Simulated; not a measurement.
Pulling on the Ga1–H2 bond in FGaH2 (SMILES [F][GaH2]) (multiplicity 1 held, fragments rigid). Energies count from the point at 1.556 Å.
Geometry at that point (charge 0, multiplicity 1):
```xyz
4

Ga    -0.153    -0.298     0.099
H      0.624    -1.058     1.213
H     -1.476    -0.603    -0.662
F      0.622     1.212    -0.403
```

R- and RO- levels are restricted; in cc, def2 and unpolarised 6-31G sets they are followed outwards from rest. Active spaces are followed from a long bond inwards. Curves can end on different states.

Correlated levels freeze the cores. Filled d and f shells under p-block atoms count as core.

Codes used: unnamed code (Gaussian basis) for Hartree–Fock, density functionals and correlated methods.

R-PBE/cc-pVTZ gives 105.64 kcal/mol for the energy at R = 4.980 Å.

Problem. Where do these levels fall relative to PBE: R-r2SCAN/cc-pVTZ, R-wB97X-V/cc-pVTZ, R-MP2/cc-pVTZ, R-CCSD(T)/cc-pVTZ, SC-NEVPT2 on CASSCF(2,2)/cc-pVTZ, FIC-MRCISD+Q on CASSCF(2,2)/cc-pVTZ.

Solution. R-r2SCAN/cc-pVTZ 10.11; R-wB97X-V/cc-pVTZ 42.37; R-MP2/cc-pVTZ 8.06; R-CCSD(T)/cc-pVTZ -29.41; SC-NEVPT2 on CASSCF(2,2)/cc-pVTZ -26.42; FIC-MRCISD+Q on CASSCF(2,2)/cc-pVTZ -22.37 kcal/mol. 3 of 6 lie above PBE; the widest gap is to R-wB97X-V/cc-pVTZ. With the bond pulled this far, restricted CCSD(T) breaks down and falls below both multireference levels: its value is a failure of the method, not the bond's true energy.

Doubts at one or more of the structures used: a restricted determinant that unrestricted orbitals would lower (R-PBE/cc-pVTZ, R-r2SCAN/cc-pVTZ, R-wB97X-V/cc-pVTZ, R-MP2/cc-pVTZ, R-CCSD(T)/cc-pVTZ); other coupled-cluster roots lie near (R-CCSD(T)/cc-pVTZ); T1 above 0.05 (R-CCSD(T)/cc-pVTZ).

The program is a quantum-chemistry and plane-wave code.
